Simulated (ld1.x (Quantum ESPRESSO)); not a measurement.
**Logarithmic derivatives: manganese (Mn), TM**

* Element: Mn (Z = 25)
* Generator: ld1.x (Quantum ESPRESSO) 7.5
* Type: norm-conserving Troullier–Martins (Kleinman–Bylander form)
* Functional: BP86
* Relativity: non-relativistic
* Frozen core: [Ne]
* Valence charge: 15
* Reference configuration: 3s2 3p6 3d5 4s1.75 4p0.25
* Partial waves: 3p (bound): rc 0.90 bohr; 3d (bound): rc 0.90 bohr; 3s (bound): rc 1.20 bohr
* Local potential: the s channel
* Core correction: none

Occupied shells without a wave of their own: 4p, 4s. They enter only through the test configuration that unscreens the potential.

The phase is arctan(r·u′/u) with u = r·R(r), unwrapped; energies in Ry, scanned from -8 to 5 Ry. A pole is an energy at which the radial function vanishes at the test radius. The pseudo phase is shifted by a multiple of π to meet the all-electron one at the reference energy, and phase errors are pseudo minus all-electron; the curves can meet again beyond the range given. Levels narrower than the energy grid can be missing from the lists of poles.

```csv
channel,radius (bohr),reference energy (Ry),"poles, all-electron","poles, pseudo",unbroken range about the reference energy with phases within 0.05 rad,phase error 1 Ry above the reference energy (rad)
s,1.30,-6.22,-4.15,-4.22,below 0.8,-0.002
p,1.30,-4.03,-1.70,-1.76,below 4.1,-0.002
d,1.30,-0.55,1.99,1.92,the whole range,-0.003
```

The potential misses its own reference levels by up to 0.4 eV.

Phases in the p channel:

| E (Ry) | all-electron | pseudo |
| --- | --- | --- |
| -8.00 | 1.126 | 1.120 |
| -7.52 | 1.076 | 1.069 |
| -7.04 | 1.007 | 0.999 |
| -6.56 | 0.904 | 0.895 |
| -6.08 | 0.739 | 0.728 |
| -5.60 | 0.451 | 0.439 |
| -5.12 | -0.038 | -0.048 |
| -4.64 | -0.611 | -0.614 |
| -4.16 | -1.008 | -1.008 |
| -3.68 | -1.234 | -1.234 |
| -3.20 | -1.369 | -1.370 |
| -2.72 | -1.456 | -1.459 |
| -2.24 | -1.518 | -1.522 |
| -1.76 | -1.566 | -1.571 |
| -1.28 | -1.603 | -1.610 |
| -0.80 | -1.634 | -1.642 |
| -0.32 | -1.661 | -1.671 |
| 0.16 | -1.686 | -1.697 |
| 0.64 | -1.708 | -1.722 |
| 1.12 | -1.730 | -1.746 |
| 1.60 | -1.751 | -1.770 |
| 2.08 | -1.772 | -1.795 |
| 2.56 | -1.793 | -1.820 |
| 3.04 | -1.816 | -1.848 |
| 3.52 | -1.840 | -1.879 |
| 4.00 | -1.866 | -1.914 |
| 4.48 | -1.894 | -1.954 |
| 4.96 | -1.927 | -2.002 |

The run behind this took 6 s of wall time on one thread (processor not recorded).
